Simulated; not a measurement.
Values are calculated unless marked as measured or tabulated.
Question: The mean radii <r> (bohr) of the occupied orbitals of an atom or ion are listed with their occupations. Level of theory: Dirac Kohn-Sham, PBE, spin-unpolarised, spherical densities, point nucleus (a radial shooting solver on a logarithmic mesh with Libxc functionals).

| orbital | occ. | <r> |
|---|---|---|
| 1s1/2 | 2 | 0.01503 |
| 2s1/2 | 2 | 0.06249 |
| 2p1/2 | 2 | 0.05102 |
| 2p3/2 | 4 | 0.06045 |
| 3s1/2 | 2 | 0.1625 |
| 3p1/2 | 2 | 0.1532 |
| 3p3/2 | 4 | 0.1703 |
| 3d3/2 | 4 | 0.1475 |
| 3d5/2 | 6 | 0.1526 |
| 4s1/2 | 2 | 0.3564 |
| 4p1/2 | 2 | 0.3563 |
| 4p3/2 | 4 | 0.3915 |
| 4d3/2 | 4 | 0.3924 |
| 4d5/2 | 6 | 0.4034 |
| 4f5/2 | 6 | 0.4044 |
| 4f7/2 | 8 | 0.4102 |
| 5s1/2 | 2 | 0.7694 |
| 5p1/2 | 2 | 0.8113 |
| 5p3/2 | 4 | 0.8952 |
| 5d3/2 | 4 | 1.054 |
| 5d5/2 | 6 | 1.088 |
| 6s1/2 | 2 | 1.809 |
| 6p1/2 | 1.33333 | 2.076 |
| 6p3/2 | 2.66667 | 2.318 |

Name the element and its charge. Open shells, if any, are shared by 2j + 1.

Answer: Z = 86, radon, charge +2: Rn2+ in [Hg] 6p4. The 1s radius gives Z: for a bare nucleus <r> = (2 gamma + 1)/(2Z) with gamma = sqrt(1 - (Z/c)^2), 0.01487 bohr for Z = 86, and screening makes it slightly larger (0.01503 here). The occupations add up to 84, and the charge is Z minus that.

Time and hardware: the run behind this needed 0.23 s on one thread (processor not recorded).
